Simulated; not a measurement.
# A rate constant, worked out

An elementary step of CH$_{7}$NO$_{2}$Si, closed shell (CH₇NO₂Si ([CH3][Si]([NH2])([OH])[OH]) → CH₄O₂Si ([CH2][Si]([OH])[OH]) + NH₃ (still joined by a long Si–N bond); Si–N, C–H broken or loosened, N–H formed or tightened). The start structure is the reactant molecule, and the electronic barrier above it is 3.064 eV by CCSD(T) at an estimated basis limit (MP2 extrapolated from triple and quadruple zeta, plus CCSD(T) − MP2 in triple zeta). Program: an electronic-structure code. Basis: def2-TZVPP and def2-QZVPP. Cores are frozen in the correlated methods. Extrapolation: Hartree–Fock as exp(−7.88 √X), correlation as X^−2.97. Harmonic wavenumbers at PBE0-D4/def2-TZVP, in cm⁻¹:

Start: 143, 160, 212, 245, 266, 284, 319, 329, 354, 418, 678, 742, 772, 803, 817, 836, 903, 950, 969, 1284, 1449, 1452, 1575, 3050, 3130, 3138, 3626, 3725, 3910, 3938.

Saddle: 1203i, 142, 186, 229, 235, 307, 319, 341, 375, 472, 653, 702, 745, 776, 777, 825, 827, 852, 963, 1008, 1373, 1524, 1564, 1855, 3091, 3172, 3527, 3635, 3902, 3922.

Problem. Work out the transition-state-theory rate constant at 700 K from these numbers alone (harmonic vibrations; rotation, path degeneracy and anharmonicity left out), and the Wigner tunnelling factor. Use 1 cm⁻¹ = 1.2398 × 10⁻⁴ eV and k_B = 8.617 × 10⁻⁵ eV/K.

Solution. Zero-point energies, half the sums: start 40477/2 cm⁻¹ = 2.5093 eV; saddle, real modes only, 38299/2 cm⁻¹ = 2.3742 eV.
Barrier with zero-point energy: 3.064 + 2.3742 − 2.5093 = 2.9289 eV.
k_BT = 0.06032 eV, so the barrier is 48.55 k_BT.
Vibrational partition functions from the zero-point level, ln q = −Σ ln(1 − exp(−hν/k_BT)): start 11.013, saddle 10.056.
k = (k_BT/h) exp(ln q‡ − ln q) exp(−E0/k_BT), with log₁₀(k_BT/h in s⁻¹) = 13.16: log₁₀ k = 13.16 + (-0.957 − 48.55)/2.3026 = -8.34, so k ≈ 5 × 10^(-9) s⁻¹.
Wigner factor: 1 + (hν‡/k_BT)²/24 = 1 + (2.47)²/24 = 1.25. A change of 1 kcal/mol (0.043 eV) in the barrier would change k by a factor of 2.1 at this temperature.

T1 diagnostic: at most 0.012.

Labels in which every atom is bracketed show which atoms are joined, not bond orders.

For scale, one of the runs: CCSD(T)/def2-TZVPP, 264 basis functions, launched by `dft run in.yaml --threads 8 --pin off --events-out ev --progress --plain --max-ram 19148MiB`. The run took 2 min on 8 CPU threads of an Arm Neoverse V1 (shared host), with 6.7 GiB of host memory at its peak.
